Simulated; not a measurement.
The same redistribution along the group B, Ga, In.

Isolated molecules relaxed with PBE0-D4/def2-TZVP; ΔE leaves out vibrations. CBS: MP2 limit from def2 TZ/QZ plus the TZ coupled-cluster correction, frozen cores. This one scheme is used for every species. Elements past krypton have def2 core potentials. For Ga, In, Sn outer-core shells are correlated without core-valence functions, which leaves a few kJ/mol of doubt a bond. Scalar relativity is left out up to krypton. Each species was taken in one conformer, which may not be the lowest.

| reaction | CCSD(T)/CBS(def2) (kJ/mol) |
| --- | --- |
| `COB(F)S` + `CO[SiH2][SnH3]` → `COB(S)OC` + `F[SiH2][SnH3]` | -29 |
| `C[O][Ga]([F])[SH]` + `CO[SiH2][SnH3]` → `C[O][Ga]([SH])[O]C` + `F[SiH2][SnH3]` | -8 |
| `C[O][In]([F])[SH]` + `CO[SiH2][SnH3]` → `C[O][In]([SH])[O]C` + `F[SiH2][SnH3]` | ? |

(1) Fill in the missing values. (An estimate is asked.)

Largest T1 diagnostic: 0.016, for `C[O][In]([F])[SH]`.

## Answers

(1) Computed: `C[O][In]([F])[SH]` + `CO[SiH2][SnH3]` → `C[O][In]([SH])[O]C` + `F[SiH2][SnH3]`: -0.8 kJ/mol.

Wall-clock times of runs on species here: PBE0-D4/def2-TZVP vibrational analysis (4 runs), 81 s to 2.4 min each. They ran on 2 to 4 threads of various AMD EPYC, Arm Neoverse and Intel Xeon processors, plus one NVIDIA H100 GPU for 2 of the runs. Shared hosts and GPUs; development build.
